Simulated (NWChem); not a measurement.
|  | SMILES | formula | geometry optimised at |
|---|---|---|---|
| A | CO[Si](C=C)(OC)OC | C5H12O3Si | B3LYP/6-31G* (spherical d) |
| B | O=C[SiH2][SiH2]O | CH6O2Si2 | PBE0/def2-SVP |
| C | F[Si@H]1C=CC=N1 | C3H4FNSi | PBE0/def2-SVP |
| D | P[SiH2]P | SiP2H6 | PBE-D3(BJ)/def2-SVP |

**Question.** Rank by solvation free energy in water, lowest first, as NWChem gives it at M06-2X/6-31G* with SMD on gas-phase geometries. Flexible species stand in one conformer each, which need not be the lowest.

**Answer.** B (-4.0 kcal/mol), C (-2.9 kcal/mol), A (-1.9 kcal/mol), D (0.9 kcal/mol)
